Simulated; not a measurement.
The lawrencium ion Lr57+, 46 electrons, occupied as [Kr] 4d10 (the NIST ground configuration).

All-electron calculation, scalar-relativistic Kohn-Sham, PBE, spin-unpolarised, spherical densities, point nucleus. Program: a radial shooting solver on a logarithmic mesh with Libxc functionals.

Energy parts (hartree):
total: -35138.5354
kinetic: 44614.0001
electron-nucleus: -86250.9946
Hartree: 6952.8277
exchange-correlation: -454.3686

Orbitals (lengths in bohr, moments of r in powers of bohr; r(max) is where P^2 peaks):
orbital  occ.  eigenvalue (hartree)    r(max)
1s          2             -5783.655  0.006451
2s          2             -1221.137   0.04001
2p          6             -986.9115   0.03566
3s          2             -399.5648    0.1142
3p          6             -335.8104    0.1200
3d         10             -291.5705   0.09870
4s          2             -177.7360    0.2457
4p          6             -155.1573    0.2650
4d         10             -137.7033    0.2621

The highest occupied level is 4d at -3747.1 eV. Summed over all electrons, <r^2> = 1.811 bohr^2, which gives a Langevin (diamagnetic) susceptibility term of -1.43 x 10^-6 cm^3/mol. The density falls to 0.001 e/bohr^3 at r = 0.78 bohr.

The calculation behind this took 0.11 s on one thread (processor not recorded).
